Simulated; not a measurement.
The gradient vanishes at this geometry of [ClH2Si]+ (point group C1).

```xyz
4

Si    -0.2036     0.2129    -0.6136
Cl     1.6211    -0.2934     0.1420
H     -0.9576     1.2132     0.2107
H     -0.4598    -1.1328     0.2609
```
Charge +1, spin multiplicity 3.

A frequency calculation with CAM-B3LYP/def2-TZVP, unrestricted follows. What does it show?

Minimum. Modes (cm⁻¹): 411, 497, 591, 681, 1440, 2060. At this level the state lies 78.1 kcal/mol above the end found at multiplicity 1. At this point <S²> = 2.01.
